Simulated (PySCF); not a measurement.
**Dipole moment and polarisability of `[H]/N=C\[C@H]1COCCC1=O`**

Species: C₆H₉NO₂.
SMILES with atom numbers: `[H]/[N:1]=[CH:2]\[C@H:3]1[CH2:4][O:5][CH2:6][CH2:7][C:8]1=[O:9]` (hydrogens: H10 on N1; H11 on C2; H12 on C3; H13, H14 on C4; H15, H16 on C6; H17, H18 on C7)

Cartesian coordinates in Å at the GFN2-xTB level; atoms count from 1:
```
atom  x, y, z in Å
N1    -3.272   -0.212    0.006
C2    -2.130   -0.347   -0.485
C3    -0.824    0.141    0.079
C4    -0.068   -1.032    0.761
O5     1.150   -0.611    1.307
C6     2.032   -0.116    0.332
C7     1.439    1.109   -0.390
C8     0.116    0.686   -0.984
O9    -0.126    0.696   -2.162
H10   -3.313    0.304    0.886
H11   -2.058   -0.886   -1.425
H12   -0.994    0.912    0.839
H13   -0.657   -1.426    1.592
H14    0.089   -1.832    0.021
H15    2.948    0.155    0.860
H16    2.262   -0.896   -0.409
H17    2.114    1.450   -1.174
H18    1.283    1.909    0.335
```

Level: PBE0/def2-SVPD (PySCF), static field, nuclei fixed, core orbitals frozen in the response. The polarisability tensor in these axes (au):

```
x   97.72  3.18 -0.84
y    3.18 68.73 -2.61
z   -0.84 -2.61 79.35
```

Problem. What are the eigenvalues, a third of the trace, and Δα (Δα² = ½Σ(αi − αj)² over the three pairs)?

Solution. Principal values 67.83, 79.83 and 98.14 au; mean 81.93 au = 12.14 Å³ = 13.51 × 10⁻⁴⁰ C²·m²/J; Δα = 26.43 au (32 % of the mean).

Problem. What is the dipole moment, and where does it point?

Solution. (2.78, 0.48, 2.26) D, 3.61 D in size, pointing from the negative to the positive side. Measured along this direction, the outermost atoms are H11 and N1 at the negative end and H15 at the positive end.

Problem. Traceless (Buckingham) quadrupole moment about the centre of nuclear charge: eigenvalues?

Solution. -12.97, 1.07, 11.90 D·Å. The values depend on the origin, since the dipole doesn't vanish. The electronic extent ⟨r²⟩ about the same centre is 1193 bohr², a root-mean-square distance of 2.22 Å for the 68 electrons.

Problem. What depolarisation ratio follows for Rayleigh scattering of linearly polarised light, taking the static tensor?

Solution. ρ = 3Δα²/(45ᾱ² + 4Δα²) = 2095.7/(302077 + 2794.3) = 0.00687.

Problem. Give the principal axes and the span of the nuclei along them.

Solution. Largest value along (0.99, 0.11, -0.06), where the nuclei span 6.19 Å; middle along (0.08, -0.21, 0.98), 4.05 Å; least along (-0.10, 0.97, 0.21), 3.59 Å. The response follows the extents in order.

Problem. Sum over states: ᾱ = Σ f/ω², ω in Eh. What share falls to these 6 lowest TDDFT singlets (eV, f)? 4.28, 0.0002; 5.00, 0.0017; 5.55, 0.0069; 6.05, 0.0194; 6.14, 0.0099; 6.83, 0.0344.

Solution. They add up to 1.36 au, 1.7 % of the 81.93 au; the largest single term is 0.55 au, from the state at 6.83 eV. Terms in order: 0.01, 0.05, 0.17, 0.39, 0.20, 0.55 au. Higher excitations give the rest. The strengths listed sum to 0.072.

The structure is a single GFN2-xTB conformer in the gas phase; no vibrational or solvent corrections.

Run time: the TDDFT PBE0/def2-SVPD run behind this (18 atoms in its input) needed 95 s of wall time on one thread of Arm Neoverse N1, with a peak memory of 1 GiB. The host was shared with other jobs, which can slow a run.
